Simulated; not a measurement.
Species: the radon ion Rn5+. Configuration: [Hg] 6p1 (the NIST ground configuration).

Calculated with a radial shooting solver on a logarithmic mesh with Libxc functionals: scalar-relativistic Kohn-Sham, LDA (Slater exchange, Perdew-Wang correlation), spin-polarised, spherical densities, finite nucleus; open shells are filled with parallel spins first (spin-orbit coupling, left out, can overturn this in heavy ions); Fermi nuclear charge, rms radius 5.6915 fm.

Energy parts (eV):
| part | energy |
|---|---|
| total | -640272.43 |
| kinetic | 733465.70 |
| electron-nucleus | -1601536.80 |
| Hartree | 238831.26 |
| exchange-correlation | -11032.59 |

Orbitals (lengths in bohr, moments of r in powers of bohr):
[
 {"orbital": "1s up", "occ.": "1", "eigenvalue (eV)": "-98534.77", "<r^2>": "0.0003157", "<1/r>": "109.1"},
 {"orbital": "1s down", "occ.": "1", "eigenvalue (eV)": "-98534.74", "<r^2>": "0.0003157", "<1/r>": "109.1"},
 {"orbital": "2s up", "occ.": "1", "eigenvalue (eV)": "-17993.38", "<r^2>": "0.004758", "<1/r>": "25.68"},
 {"orbital": "2s down", "occ.": "1", "eigenvalue (eV)": "-17993.37", "<r^2>": "0.004758", "<1/r>": "25.68"},
 {"orbital": "2p up", "occ.": "3", "eigenvalue (eV)": "-15279.94", "<r^2>": "0.004121", "<1/r>": "22.17"},
 {"orbital": "2p down", "occ.": "3", "eigenvalue (eV)": "-15279.92", "<r^2>": "0.004121", "<1/r>": "22.17"},
 {"orbital": "3s up", "occ.": "1", "eigenvalue (eV)": "-4456.041", "<r^2>": "0.03052", "<1/r>": "9.507"},
 {"orbital": "3s down", "occ.": "1", "eigenvalue (eV)": "-4456.019", "<r^2>": "0.03052", "<1/r>": "9.507"},
 {"orbital": "3p up", "occ.": "3", "eigenvalue (eV)": "-3688.410", "<r^2>": "0.03199", "<1/r>": "8.502"},
 {"orbital": "3p down", "occ.": "3", "eigenvalue (eV)": "-3688.386", "<r^2>": "0.03199", "<1/r>": "8.502"},
 {"orbital": "3d up", "occ.": "5", "eigenvalue (eV)": "-2949.747", "<r^2>": "0.02653", "<1/r>": "7.948"},
 {"orbital": "3d down", "occ.": "5", "eigenvalue (eV)": "-2949.724", "<r^2>": "0.02653", "<1/r>": "7.948"},
 {"orbital": "4s up", "occ.": "1", "eigenvalue (eV)": "-1104.984", "<r^2>": "0.1437", "<1/r>": "4.122"},
 {"orbital": "4s down", "occ.": "1", "eigenvalue (eV)": "-1104.949", "<r^2>": "0.1437", "<1/r>": "4.122"},
 {"orbital": "4p up", "occ.": "3", "eigenvalue (eV)": "-853.4425", "<r^2>": "0.1656", "<1/r>": "3.679"},
 {"orbital": "4p down", "occ.": "3", "eigenvalue (eV)": "-853.4047", "<r^2>": "0.1656", "<1/r>": "3.679"},
 {"orbital": "4d up", "occ.": "5", "eigenvalue (eV)": "-576.4169", "<r^2>": "0.1834", "<1/r>": "3.318"},
 {"orbital": "4d down", "occ.": "5", "eigenvalue (eV)": "-576.3757", "<r^2>": "0.1833", "<1/r>": "3.318"},
 {"orbital": "4f up", "occ.": "7", "eigenvalue (eV)": "-274.2577", "<r^2>": "0.1961", "<1/r>": "2.952"},
 {"orbital": "4f down", "occ.": "7", "eigenvalue (eV)": "-274.2136", "<r^2>": "0.1961", "<1/r>": "2.952"},
 {"orbital": "5s up", "occ.": "1", "eigenvalue (eV)": "-258.3601", "<r^2>": "0.6591", "<1/r>": "1.797"},
 {"orbital": "5s down", "occ.": "1", "eigenvalue (eV)": "-258.2662", "<r^2>": "0.6589", "<1/r>": "1.797"},
 {"orbital": "5p up", "occ.": "3", "eigenvalue (eV)": "-184.4292", "<r^2>": "0.8474", "<1/r>": "1.550"},
 {"orbital": "5p down", "occ.": "3", "eigenvalue (eV)": "-184.3190", "<r^2>": "0.8464", "<1/r>": "1.550"},
 {"orbital": "5d up", "occ.": "5", "eigenvalue (eV)": "-102.4211", "<r^2>": "1.286", "<1/r>": "1.236"},
 {"orbital": "5d down", "occ.": "5", "eigenvalue (eV)": "-102.2030", "<r^2>": "1.278", "<1/r>": "1.238"},
 {"orbital": "6s up", "occ.": "1", "eigenvalue (eV)": "-74.2114", "<r^2>": "3.256", "<1/r>": "0.7590"},
 {"orbital": "6s down", "occ.": "1", "eigenvalue (eV)": "-73.3950", "<r^2>": "3.238", "<1/r>": "0.7626"},
 {"orbital": "6p up", "occ.": "1", "eigenvalue (eV)": "-56.1992", "<r^2>": "4.518", "<1/r>": "0.6362"},
 {"orbital": "6p down", "occ.": "0", "eigenvalue (eV)": "-55.2499", "<r^2>": "4.520", "<1/r>": "0.6374"}
]

The highest occupied level is 6p up at -56.199 eV. Summed over all electrons, <r^2> = 36.64 bohr^2, which gives a Langevin (diamagnetic) susceptibility term of -29 x 10^-6 cm^3/mol. For comparison, the ionisation energy in NIST's Atomic Spectra Database is 64 eV (theoretical). In exact Kohn-Sham theory the highest level is minus the ionisation energy, but local and semilocal functionals leave it too shallow, through self-interaction and a potential that decays too fast; potentials with the right tail come closer. Spin moment in Bohr magnetons: 1. The density falls to 0.001 e/bohr^3 at r = 3.29 bohr.

The calculation behind this took 0.29 s (wall time) on one thread (processor not recorded).
